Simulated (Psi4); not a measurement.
The Psi4 input:
```
memory 2 GB

molecule {
-1 1
  F     0.00000000    0.00000000    0.00000000
}

set basis cc-pvtz
set freeze_core true
set mp2_type conv
set scf_type pk
set puream true
set d_convergence 1e-8

energy('mp2')
print_variables()
```

What does this run give for the total energy, MP2 correlation energy, number of basis functions?


| Property | Value |
|---|---|
| total energy | -99.6934 Eh |
| MP2 correlation energy | -0.2691 Eh |
| number of basis functions | 30 |

Fluoride is a bound anion, but cc-pVTZ has no diffuse functions and describes its spread-out density poorly, so the energies change when such functions are added.
